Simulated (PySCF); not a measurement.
Compound: C₆H₈O₂S.
SMILES: `C=C[C@H]1C=CS(=O)(=O)C1`

The closed-shell SCF was solved with PySCF and density fitting under several settings on one GFN2-xTB geometry (grid level 2 and gas phase unless stated).

```csv
settings,basis functions,SCF cycles,E (Eh),HOMO (eV),LUMO (eV),dipole (D)
PBE0/pcSseg-1,200,15,-781.3399,-7.94,-1.14,5.24
PBE0/def2-SVPD,257,14,-781.0270,-7.99,-1.22,5.43
"B97-2/pcseg-1, fitting basis def2-universal-jkfit, energy threshold 1e-08 Eh",170,11,-781.7685,-7.71,-1.22,5.30
"CAM-B3LYP/IGLO-II, level shift 0.3 Eh",259,14,-781.9138,-9.20,0.05,5.20
"OLYP/pcSseg-1, grid level 4",200,18,-781.7982,-6.46,-1.81,4.73
"PBE0/pcSseg-1, damping 0.1 at the start, DIIS from the seventh cycle",200,24,-781.3399,-7.94,-1.14,5.24
"PBE0/STO-3G, energy threshold 1e-08 Eh",57,11,-771.8532,-3.31,2.39,3.35
"PBE0/3-21G, IEF-PCM tetrahydrofuran, grid level 1",101,11,-777.1791,-7.60,-0.64,7.10
```

Estimate the row for these settings: PBE0/6-311G**, IEF-PCM water.

```
                    settings  basis functions  SCF cycles     E (Eh)  HOMO (eV)  LUMO (eV)  dipole (D)
PBE0/6-311G**, IEF-PCM water              218          14  -781.5285      -7.66      -0.82        7.38
```

Over all rows, what range does the HOMO–LUMO gap span?

From 4.65 eV (OLYP/pcSseg-1, grid level 4) to 9.25 eV (CAM-B3LYP/IGLO-II, level shift 0.3 Eh). The functional of the narrowest has no exact exchange, that of the widest range-separated exact exchange.

And the dipole moment?

From 3.35 D (PBE0/STO-3G, energy threshold 1e-08 Eh) to 7.38 D (PBE0/6-311G**, IEF-PCM water); the largest is 2.20 times the smallest, and the median is 5.24 D.

Compare two rows with the functional PBE0: PBE0/STO-3G, energy threshold 1e-08 Eh and PBE0/def2-SVPD. Which energy is lower, and by how much?

PBE0/def2-SVPD (257 functions) lies 9.1738 Eh or 5757 kcal/mol below PBE0/STO-3G, energy threshold 1e-08 Eh (57 functions).

Cycle counts include a coarse-grid stage where the run had one. All basis functions are spherical, in the Pople sets too. The structure is a single GFN2-xTB conformer; no vibrational corrections.

Cost: 9 timed runs behind this (inputs of 17 atoms) took 7.1 to 90 s of wall time each (median 53 s), on one thread of Arm Neoverse V1. For example: PBE0/STO-3G indirect spin-spin coupling, 7.1 s; B97-2/pcseg-1 indirect spin-spin coupling, 28 s; PBE0/pcSseg-1 NMR shielding, 33 s; TDDFT PBE0/def2-SVPD, 56 s; TDDFT PBE0/6-311G**, 73 s; OLYP/pcSseg-1 NMR shielding, 90 s. This isn't a like-for-like benchmark. The hosts were shared with other jobs.
